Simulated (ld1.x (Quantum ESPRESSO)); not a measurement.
Varying the TM potential for americium (Am)

Base potential:

americium (Am), norm-conserving Troullier–Martins (Kleinman–Bylander form), made with ld1.x (Quantum ESPRESSO) 7.5 (PBE, scalar-relativistic). Core [Rn] 5f6, reference 6d1 7s1 7p0 (charge +1). Waves: 7p (bound, empty): rc 4.20 bohr; 6d (bound): rc 2.15 bohr; 7s (bound): rc 3.25 bohr. Local part: the s channel. Core correction: Bessel-smoothed model core inside 1.50 bohr.

All-electron outer shells of the reference configuration (PBE, scalar-relativistic, ld1.x):

```json
{"shell": "5f", "level (eV)": "-12.33", "outermost node (bohr)": "0.41", "outermost maximum (bohr)": "0.95"}
{"shell": "7s", "level (eV)": "-9.74", "outermost node (bohr)": "1.63", "outermost maximum (bohr)": "3.15"}
{"shell": "6d", "level (eV)": "-7.87", "outermost node (bohr)": "1.00", "outermost maximum (bohr)": "2.22"}
{"shell": "7p", "level (eV)": "-5.45", "outermost node (bohr)": "2.06", "outermost maximum (bohr)": "4.30"}
```

Cutoffs, loose and tight: the cutoffs (Ry, on a coarse ladder) from which the occupation-weighted sum of valence levels, in a spherical-Bessel basis at the reference potential, stays within 10 and 1 mRy of its value at 400 Ry. They do not see the model core or the augmentation charge, which bear on the density cutoff. Test errors are all-electron minus pseudo excitation energies from the reference, over the configurations 6d1 7s2 7p0; 6d1 7s0 7p0; 6d1 7s1.5 7p0; 6d1 7s0 7p1; 6d1.5 7s1.5 7p0; 6d1 7s0 7p2; 6d2 7s1 7p0. A dash means not determined; rows that change the core or the reference have their own tests.

A true bound ghost makes a file unfit for plane-wave use even where its test errors are small: the radial tests pick states by their node count and pass the ghost by.

| change | outcome | cutoff, loose | cutoff, tight | bound ghosts | largest test error (meV) |
| --- | --- | --- | --- | --- | --- |
| base | generated | 10 Ry | 18 Ry | none | -56 |
| wave 7s (bound): rc 3.25 bohr becomes 7s (bound): rc 2.60 bohr | generated | 10 Ry | 25 Ry | none | -52 |
| wave 7s (bound): rc 3.25 bohr becomes 7s (bound): rc 3.22 bohr | generated | 10 Ry | 18 Ry | none | -56 |
| wave 7s (bound): rc 3.25 bohr becomes 7s (bound): rc 3.72 bohr | generated | 10 Ry | 18 Ry | none | -54 |

Task: What comes out with this change to the base: wave 7s (bound): rc 3.25 bohr becomes 7s (bound): rc 4.22 bohr?

Result: outcome: generated; cutoff, loose: 10 Ry; cutoff, tight: 18 Ry; bound ghosts: none; largest test error (meV): -69.

Task: What comes out with this change to the base: wave 7s (bound): rc 3.25 bohr becomes 7s (bound): rc 4.70 bohr?

Result: outcome: generated; cutoff, loose: 10 Ry; cutoff, tight: 18 Ry; bound ghosts: none; largest test error (meV): -94.

Task: What comes out with this change to the base: wave 7s (bound): rc 3.25 bohr becomes 7s (bound): rc 2.20 bohr?

Result: outcome: generated; cutoff, loose: 18 Ry; cutoff, tight: 50 Ry; bound ghosts: s (extra level of the local part); largest test error (meV): -71.

Reading the sweep of the s radius (base included, trends over the rows without a ghost): The loose cutoff stays near 10 Ry. The median size of the test errors (rows with all tests solved) is not monotonic: lowest 22.6 meV at 4.7 bohr, highest 39.1 meV at 4.22 bohr. Bound ghosts are found at 2.2 bohr.

Time and hardware: 7 timed runs behind this took 2.4 to 2.5 s of wall time each (median 2.4 s), on one thread (processor not recorded).
